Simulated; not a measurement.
Cm3+, configuration [Rn] 5f7.

Method: Dirac Kohn-Sham, PW91, spin-unpolarised, spherical densities, point nucleus; open shells are shared between the two j in proportion to 2j + 1; computed with a radial shooting solver on a logarithmic mesh with Libxc functionals.

Energy parts (eV):
| part | energy |
|---|---|
| total | -853550.45 |
| kinetic | 1075006.25 |
| electron-nucleus | -2228066.28 |
| Hartree | 313670.22 |
| exchange-correlation | -14160.64 |

Orbitals (lengths in bohr, moments of r in powers of bohr):
| orbital | occ. | eigenvalue (eV) | <r^4> | small-component weight |
|---|---|---|---|---|
| 1s1/2 | 2 | -128675.7 | 1.549e-07 | 1.41e-01 |
| 2s1/2 | 2 | -24448.13 | 0.00002057 | 3.36e-02 |
| 2p1/2 | 2 | -23597.94 | 0.00001163 | 3.37e-02 |
| 2p3/2 | 4 | -18852.25 | 0.00002368 | 2.79e-02 |
| 3s1/2 | 2 | -6275.395 | 0.0007309 | 1.16e-02 |
| 3p1/2 | 2 | -5890.698 | 0.0006158 | 1.15e-02 |
| 3p3/2 | 4 | -4784.826 | 0.001033 | 9.84e-03 |
| 3d3/2 | 4 | -4189.637 | 0.0006460 | 9.74e-03 |
| 3d5/2 | 6 | -3971.143 | 0.0007469 | 9.33e-03 |
| 4s1/2 | 2 | -1658.772 | 0.01452 | 4.28e-03 |
| 4p1/2 | 2 | -1483.625 | 0.01464 | 4.17e-03 |
| 4p3/2 | 4 | -1189.094 | 0.02327 | 3.52e-03 |
| 4d3/2 | 4 | -914.6261 | 0.02380 | 3.30e-03 |
| 4d5/2 | 6 | -861.3398 | 0.02696 | 3.15e-03 |
| 4f5/2 | 6 | -499.9413 | 0.02668 | 2.81e-03 |
| 4f7/2 | 8 | -485.5544 | 0.02832 | 2.75e-03 |
| 5s1/2 | 2 | -396.4105 | 0.2477 | 1.43e-03 |
| 5p1/2 | 2 | -326.3126 | 0.2920 | 1.33e-03 |
| 5p3/2 | 4 | -252.9289 | 0.4688 | 1.10e-03 |
| 5d3/2 | 4 | -150.9497 | 0.7536 | 8.94e-04 |
| 5d5/2 | 6 | -140.0048 | 0.8667 | 8.42e-04 |
| 5f5/2 | 3 | -31.3171 | 5.835 | 4.28e-04 |
| 5f7/2 | 4 | -29.8924 | 6.589 | 4.08e-04 |
| 6s1/2 | 2 | -79.7769 | 5.774 | 3.54e-04 |
| 6p1/2 | 2 | -58.9468 | 9.039 | 2.86e-04 |
| 6p3/2 | 4 | -46.7372 | 16.09 | 2.14e-04 |
| 6d3/2 | 0 | -23.7635 | 62.76 | 1.08e-04 |
| 6d5/2 | 0 | -22.7811 | 72.58 | 9.99e-05 |
| 7s1/2 | 0 | -23.4193 | 155.4 | 7.12e-05 |

The highest occupied level is 5f7/2 at -29.892 eV. For comparison, the ionisation energy in NIST's Atomic Spectra Database is 37.7 eV (semi-empirical). In exact Kohn-Sham theory the highest level is minus the ionisation energy, but local and semilocal functionals leave it too shallow, through self-interaction and a potential that decays too fast; potentials with the right tail come closer. Summed over all electrons, <r^2> = 50.33 bohr^2, which gives a Langevin (diamagnetic) susceptibility term of -39.9 x 10^-6 cm^3/mol. The density falls to 0.001 e/bohr^3 at r = 3.47 bohr.

Beside tabulated values, note that spin-unpolarised runs miss the spin-polarisation part of the exchange energy of open shells.

Run time: the run behind this took 0.24 s of wall time on one thread (processor not recorded).
